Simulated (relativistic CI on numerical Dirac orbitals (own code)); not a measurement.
**Inner-shell lines of Os45+**

Calculated at this level of theory: Dirac-Coulomb-Breit CI, orbitals from a KLI potential per configuration, a model potential for QED, unscaled Slater integrals (own radial code, finite nucleus).

CI space (outside the closed core 2s2 2p6 3s2 3p6 3d10): 1s2 4s2 4p, 1s 4s2 4p2, 1s 4s2 4p 5p, 1s2 4s 4p2, 1s 4s 4p3, 1s 4s 4p2 5p. Levels of other configurations are missing.

The table holds the strongest lines. The upper levels have an inner-shell vacancy. Auger decay, open to those above the ionisation limit, is not computed, and radiative decays to configurations outside the model are missing too. Absolute energies can be off by a few tenths of a per cent, so close lines can change order. LS names give the leading component, which can be well under half, for lower levels too. Brackets number the levels in order of energy.

```tsv
E (eV)	Upper	Lower	A (s⁻¹)	gA (s⁻¹)
73750.8	1s 4s2 4p2 2D_5/2 [14]	1s2 4s2 4p 2P°_3/2 [3]	7.02e+14	4.21e+15
73752.8	1s 4s 4p3 2P°_3/2 [17]	1s2 4s 4p2 2D_5/2 [5]	9.07e+14	3.63e+15
73754.7	1s 4s 4p3 4P°_5/2 [16]	1s2 4s 4p2 4P_3/2 [4]	5.09e+14	3.05e+15
73861.9	1s 4s 4p3 2P°_3/2 [17]	1s2 4s 4p2 4P_1/2 [2]	1.58e+15	6.33e+15
73862.8	1s 4s 4p3 4D°_7/2 [25]	1s2 4s 4p2 2D_5/2 [5]	4.88e+14	3.90e+15
73863.1	1s 4s2 4p2 2P_1/2 [13]	1s2 4s2 4p 2P°_1/2 [1]	1.57e+15	3.14e+15
73863.2	1s 4s 4p3 6S°_5/2 [23]	1s2 4s 4p2 4P_3/2 [4]	4.21e+14	2.53e+15
73868.1	1s 4s2 4p2 4P_5/2 [20]	1s2 4s2 4p 2P°_3/2 [3]	4.23e+14	2.54e+15
73869.5	1s 4s2 4p2 2D_3/2 [15]	1s2 4s2 4p 2P°_1/2 [1]	1.40e+15	5.61e+15
73870.4	1s 4s 4p3 2D°_3/2 [30]	1s2 4s 4p2 2D_3/2 [6]	6.79e+14	2.72e+15
73871.1	1s 4s 4p3 4S°_3/2 [24]	1s2 4s 4p2 4P_3/2 [4]	1.85e+15	7.40e+15
73872.4	1s 4s2 4p2 2P_3/2 [21]	1s2 4s2 4p 2P°_3/2 [3]	2.28e+15	9.13e+15
73873.2	1s 4s 4p3 2D°_5/2 [26]	1s2 4s 4p2 2D_5/2 [5]	1.80e+15	1.08e+16
73874.6	1s 4s 4p3 2D°_3/2 [32]	1s2 4s 4p2 2D_3/2 [6]	6.78e+14	2.71e+15
73875.6	1s 4s 4p3 2P°_1/2 [18]	1s2 4s 4p2 4P_1/2 [2]	1.42e+15	2.83e+15
74788.6	1s 4s 4p2 5p 4D°_7/2 [87]	1s2 4s 4p2 2D_5/2 [5]	3.46e+14	2.77e+15
74789.7	1s 4s 4p2 5p 4D°_5/2 [80]	1s2 4s 4p2 4P_3/2 [4]	4.50e+14	2.70e+15
74794.9	1s 4s 4p2 5p 4D°_7/2 [89]	1s2 4s 4p2 2D_5/2 [5]	3.35e+14	2.68e+15
74795.1	1s 4s 4p2 5p 2D°_5/2 [101]	1s2 4s 4p2 2D_3/2 [6]	4.41e+14	2.65e+15
74796.7	1s 4s2 4p 5p 2D_5/2 [59]	1s2 4s2 4p 2P°_3/2 [3]	7.03e+14	4.22e+15
```

Run time: the calculation behind this took 0.48 s (wall time) on one thread (processor not recorded).
